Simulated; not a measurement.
Total energies of 2,4,6-triphenyltriazine (C₂₁H₁₅N₃) from the program at PBE0-D4/def2-TZVP, gas phase (1 Eh = 27.2114 eV = 2625.5 kJ/mol). The reference geometry is relaxed at r2SCAN-D4/def2-SVP.

```csv
atom,x (Å),y (Å),z (Å)
C1,-1.040,3.479,-4.258
C2,-1.122,2.094,-4.448
C3,-0.863,1.226,-3.389
C4,-0.519,1.735,-2.124
C5,-0.244,0.815,-0.998
N6,-0.338,-0.502,-1.226
C7,-0.080,-1.297,-0.178
C8,-0.171,-2.760,-0.379
C9,-0.519,-3.283,-1.637
C10,-0.605,-4.663,-1.824
C11,-0.345,-5.533,-0.759
C12,0.002,-5.019,0.495
C13,0.089,-3.640,0.687
N14,0.254,-0.850,1.040
C15,0.324,0.482,1.176
C16,0.690,1.025,2.503
C17,0.779,2.414,2.701
C18,1.124,2.924,3.952
C19,1.384,2.055,5.018
C20,1.298,0.671,4.827
C21,0.953,0.157,3.577
N22,0.083,1.352,0.186
C23,-0.438,3.127,-1.940
C24,-0.697,3.992,-3.002
H25,-1.243,4.159,-5.091
H26,-1.389,1.692,-5.430
H27,-0.922,0.143,-3.518
H28,-0.718,-2.589,-2.455
H29,-0.876,-5.063,-2.805
H30,-0.412,-6.615,-0.908
H31,0.205,-5.698,1.328
H32,0.357,-3.220,1.658
H33,0.572,3.077,1.858
H34,1.191,4.006,4.100
H35,1.655,2.456,5.999
H36,1.501,-0.010,5.658
H37,0.881,-0.920,3.409
H38,-0.170,3.509,-0.952
H39,-0.633,5.073,-2.852
```

```json
{"state": "charge 0 singlet", "geometry": "reference", "energy (Eh)": "-972.79724"}
{"state": "charge 1 doublet", "geometry": "reference", "energy (Eh)": "-972.49048"}
{"state": "charge 1 doublet", "geometry": "relaxed at r2SCAN-D4/def2-SVP", "energy (Eh)": "-972.49132"}
{"state": "charge -1 doublet", "geometry": "reference", "energy (Eh)": "-972.82965"}
{"state": "charge -1 doublet", "geometry": "relaxed at r2SCAN-D4/def2-SVP", "energy (Eh)": "-972.83207"}
{"state": "free C atom (triplet)", "geometry": "–", "energy (Eh)": "-37.80537"}
{"state": "free N atom (quartet)", "geometry": "–", "energy (Eh)": "-54.54382"}
{"state": "free H atom (doublet)", "geometry": "–", "energy (Eh)": "-0.50104"}
```

Single mean-field runs in def2-TZVP are fitted with def2-universal-jkfit.

**Question.** Work out the vertical ionisation energy to the doublet.

**Answer.** E(charge 1 doublet) − E(charge 0 singlet) = -972.49048 − (-972.79724) = 0.30676 Eh = 8.35 eV. For comparison, −ε of the highest occupied level is 7.17 eV at this level, 1.18 eV less.

**Question.** Work out the vertical electron affinity, to the doublet.

**Answer.** E(charge 0 singlet) − E(charge -1 doublet) = -972.79724 − (-972.82965) = 0.03241 Eh = 0.88 eV. The basis lacks diffuse functions, which makes affinities too small.

**Question.** Give the fundamental gap IE − EA, the Mulliken electronegativity (IE + EA)/2 and the hardness (IE − EA)/2.

**Answer.** From the values in Eh: IE − EA = 0.30676 − 0.03241 = 0.27435 Eh = 7.47 eV; (IE + EA)/2 = 4.61 eV; (IE − EA)/2 = 3.73 eV. The HOMO–LUMO gap of the same run is 5.15 eV, 2.32 eV smaller than the fundamental gap.

**Question.** How much does the charge 1 doublet relax, and what is the adiabatic ionisation energy?

**Answer.** Relaxation: -972.49048 − (-972.49132) = 0.00084 Eh = 0.02 eV. Adiabatic ionisation energy: 0.30592 Eh = 8.32 eV, without zero-point energy. 

**Question.** How much does the charge -1 doublet relax, and what is the adiabatic electron affinity?

**Answer.** Relaxation: -972.82965 − (-972.83207) = 0.00242 Eh = 0.07 eV. Adiabatic electron affinity: 0.03483 Eh = 0.95 eV, without zero-point energy. 

**Question.** What is the binding energy per atom against free atoms?

**Answer.** Atoms: 21 × (-37.80537) + 3 × (-54.54382) + 15 × (-0.50104) = -965.05983 Eh. Binding: -965.05983 − (-972.79724) = 7.73741 Eh = 210.55 eV, or 5.40 eV for each of 39 atoms (no zero-point energy, no counterpoise term).

At PBE0-D4/def2-TZVP the highest occupied level of the charge -1 doublet lies above zero (up to 0.34 eV). By energy differences its removal costs 0.88 eV (vertical, to the charge 0 singlet, at PBE0-D4/def2-TZVP); self-interaction error and the lack of diffuse functions both raise the level. At PBE0-D4/def2-TZVP the highest occupied level of the relaxed charge -1 doublet lies above zero (up to 0.11 eV). By energy differences its removal costs 0.95 eV (each at its own geometry, to the charge 0 singlet, at PBE0-D4/def2-TZVP); self-interaction error and the lack of diffuse functions both raise the level.

Run times: 5 timed runs behind this (PBE0-D4/def2-TZVP single point; inputs of 39 atoms) took 10 to 24 s of wall time each (median 23 s), on one NVIDIA H100 GPU, with 2 threads of AMD EPYC 7R13. Launch command: `dft run in.yaml --threads 2 --pin off --events-out ev --progress --plain --max-ram 32768MiB --backend cuda --devices 0, --max-vram 18GiB`. The hosts and some GPUs were shared with other jobs. The program was a development build.
